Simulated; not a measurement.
Results of a calculation; reference values are marked as such.
Species: Po XXXIII. Configuration: [Kr] 4d10 4f6. Code: a radial shooting solver on a logarithmic mesh with Libxc functionals. Model: Dirac Kohn-Sham, PBE, spin-unpolarised, spherical densities, point nucleus; open shells are shared between the two j in proportion to 2j + 1.

Normalised radial functions P(r) = r R(r) (large component), r in bohr:

r           4d3/2   4f7/2    5s1/2
0.001142   0.0001  0.0000   0.1503
0.001676   0.0003  0.0000   0.1925
0.002481   0.0008  0.0000   0.2408
0.003642   0.0019  0.0000   0.2867
0.00539    0.0048  0.0000   0.3176
0.007914   0.0122  0.0001   0.3075
0.01171    0.0313  0.0004   0.2198
0.01733    0.0785  0.0017   0.0234
0.02545    0.1835  0.0066  -0.2533
0.03766    0.3982  0.0246  -0.4754
0.05529    0.7355  0.0816  -0.3653
0.08183    1.0791  0.2431   0.2086
0.1201     1.0035  0.5953   0.6884
0.1778     0.0449  1.1717   0.1330
0.261     -1.3478  1.6795  -0.9030
0.3863    -1.8082  1.6200  -0.2835
0.5672    -0.9826  0.9213   1.3438
0.8394    -0.1945  0.2395   1.1645
1.232     -0.0103  0.0203   0.2267
1.824     -0.0001  0.0003   0.0070

4d3/2: eigenvalue -1502.0 eV, 1 radial node at r = 0.180 bohr, <r> = 0.378 bohr, 90 % of the charge inside 0.554 bohr. 4f7/2: eigenvalue -1200.1 eV, 0 radial nodes, <r> = 0.368 bohr, 90 % of the charge inside 0.556 bohr. 5s1/2 (empty): eigenvalue -1020.2 eV, 4 radial nodes at r = 0.0180, 0.0726, 0.186, 0.411 bohr, <r> = 0.660 bohr, 90 % of the charge inside 0.918 bohr.

Time and hardware: the calculation behind this took 0.18 s on one thread (processor not recorded).
